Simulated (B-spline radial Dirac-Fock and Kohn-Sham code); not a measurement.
## Internal conversion coefficients of Np at 1070 keV

Z = 93 (neptunium), transition energy 1070 keV. These are calculated numbers from a radial finite-basis atomic code; the model is a Dirac-Hartree-Slater potential of the neutral atom with a Latter tail (no hole, which puts coefficients of high multipoles low close above an edge), finite nucleus with surface currents. Subshells that would emit electrons below 1 keV are left out, and so is internal pair formation.

The run's input, task.json:

```json
{"items": [{
  "Z": 93,
  "q": 0,
  "cfg": [[1, 0, 2], [2, 0, 2], [2, 1, 6], [3, 0, 2], [3, 1, 6], [3, 2, 10], [4, 0, 2], [4, 1, 6], [4, 2, 10], [4, 3, 14], [5, 0, 2], [5, 1, 6], [5, 2, 10], [5, 3, 4], [6, 0, 2], [6, 1, 6], [6, 2, 1], [7, 0, 2]],
  "A": 237,
  "rrms": 5.7436,
  "do": "conversion",
  "gamma": [1070.0],
  "edges": {"K": 118669.0, "L1": 22427.0, "L2": 21600.0, "L3": 17610.0, "M1": 5739.0, "M2": 5366.0, "M3": 4435.0, "M4": 3849.0, "M5": 3664.0, "N1": 1501.0, "N2": 1328.0, "N3": 1085.0, "N4": 816.0, "N5": 771.0, "N6": 414.0, "N7": 403.0, "O1": 338.0, "O2": 274.0, "O3": 206.0, "O4": 109.0, "O5": 101.0}
}]}
```

Command: `python xray2_run.py task.json out`

```tsv
subshell	electron energy (keV)	E3	E5	M1	M2	M4
K	951.33	0.0170	0.0584	0.0287	0.0638	0.176
L1	1047.57	0.00337	0.0163	0.00486	0.0120	0.0428
L2	1048.40	0.00247	0.0219	0.000602	0.00187	0.0111
L3	1052.39	0.000260	0.00208	2.20e-05	0.000149	0.00448
M1	1064.26	0.000830	0.00427	0.00116	0.00292	0.0109
M2	1064.63	0.000678	0.00618	0.000162	0.000510	0.00310
M3	1065.57	7.50e-05	0.000621	6.16e-06	4.31e-05	0.00136
M4	1066.15	9.87e-07	4.67e-05	6.00e-08	6.13e-07	2.77e-05
M5	1066.34	4.97e-07	7.68e-06	7.39e-08	1.39e-07	4.40e-06
total		0.0253	0.114	0.0359	0.0825	0.255
```

Problem. For a pure M1 transition, what fraction of decays emits a photon?

Solution. 1/(1 + α) = 0.965 with the total α = 0.0359; the total includes the outer subshells that are not listed, and pair formation is not counted.
